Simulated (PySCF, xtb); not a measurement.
Sb(Cl)2(Me) (CH₃Cl₂Sb), SMILES [CH3][Sb]([Cl])[Cl].

GFN2-xTB (xtb) at its own geometry gives an orbital gap of 4.14 eV and a dipole moment of 3.50 D.

The structure is a stationary point at B3LYP-D3(BJ)/def2-SVP. The geometry has at least one imaginary mode, so it is a saddle point at that level. The structure was generated by enumeration; whether it is a known compound was not checked. The def2 effective core potentials stand for the cores of Sb; spin–orbit coupling is left out.

Task: What does PySCF with r2SCAN/def2-TZVP give? (Estimate from the structure and the level; the computed values follow.)

Result: gap 4.48 eV (levels -6.89 and -2.41 eV), dipole 3.30 D.
